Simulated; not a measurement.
Relaxation of C$_{2}$H$_{8}$AlFSi$_{2}$ (14 atoms, charge 0, multiplicity 1), to a largest force component of 0.02 eV/Å in at most 50 steps.

Computed with UKS PBE/6-31G.

```xyz
14
Properties=species:S:1:pos:R:3:forces:R:3
F 0.014 -1.548 2.557 -1.32 0.05 0.92
Si 1.377 -1.355 1.640 1.22 -0.84 -0.73
C 1.428 0.350 0.860 2.75 1.15 3.69
Al -0.006 0.602 -0.366 -5.99 -0.45 -3.48
C -1.203 1.546 -1.665 0.42 1.62 1.85
Si -2.080 -0.074 -1.484 0.57 -0.54 1.11
H 1.427 -2.370 0.586 -0.06 -0.46 -0.59
H 2.582 -1.525 2.514 0.21 0.17 0.44
H 1.424 1.135 1.715 0.16 -0.77 -1.20
H 2.410 0.455 0.330 2.05 -1.15 1.82
H -1.785 2.407 -1.205 0.68 -0.06 -1.11
H 1.482 0.900 -0.104 0.32 2.44 -1.90
H -3.156 -0.207 -0.456 -0.66 -0.36 -0.04
H -1.719 -1.170 -2.371 -0.34 -0.79 -0.77
```

Problem. Where does it end, and by what steps?

Solution. It did not converge within its limit. Limits of this set-up: no polarisation functions. After 49 steps the energy has fallen by 6.626 eV; F1 moved furthest, 2.66 Å. Parted: C3–Al4 (1.90 → 4.14 Å), Al4–Si6 (2.45 → 3.39 Å), Al4–H12 (1.54 → 3.77 Å).

| step | energy less start (eV) | largest force component (eV/Å) | accepted |
| --- | --- | --- | --- |
| 0 | 0.0000 | 5.987 | yes |
| 2 | -3.0171 | 1.821 | yes |
| 4 | -3.9899 | 0.720 | yes |
| 6 | -4.4203 | 0.430 | yes |
| 8 | -4.6992 | 0.423 | yes |
| 10 | -5.3075 | 1.007 | yes |
| 12 | -6.0538 | 1.055 | yes |
| 14 | -6.2729 | 0.250 | yes |
| 16 | -6.2891 | 0.419 | no |
| 18 | -6.3086 | 0.065 | yes |
| 20 | -6.3120 | 0.097 | yes |
| 22 | -6.3180 | 0.234 | yes |
| 24 | -6.3246 | 0.445 | no |
| 26 | -6.3437 | 0.216 | yes |
| 28 | -6.3700 | 0.297 | yes |
| 30 | -6.3770 | 0.867 | no |
| 32 | -6.4118 | 0.185 | yes |
| 34 | -6.4564 | 0.420 | yes |
| 36 | -6.5560 | 0.271 | yes |
| 38 | -6.5486 | 0.514 | no |
| 40 | -6.6095 | 0.084 | yes |
| 42 | -6.6109 | 0.310 | no |
| 44 | -6.6207 | 0.075 | yes |
| 46 | -6.6229 | 0.096 | yes |
| 48 | -6.6249 | 0.127 | yes |
| 49 | -6.6260 | 0.111 | yes |

```xyz
14
Properties=species:S:1:pos:R:3
F 0.145 -0.343 0.194
Si 1.613 -1.015 0.923
C 2.657 0.384 1.673
Al 0.063 1.135 -1.464
C -1.927 0.947 -1.691
Si -2.989 -0.218 -0.899
H 2.322 -1.772 -0.175
H 1.066 -1.959 1.968
H 2.077 0.957 2.412
H 3.536 -0.053 2.181
H -2.417 1.617 -2.422
H 3.005 1.072 0.888
H -4.479 -0.383 -1.141
H -2.477 -1.224 0.105
```

The run took 4 min on 2 threads of Arm Neoverse V2, on a shared host, peak memory 0.19 GiB.
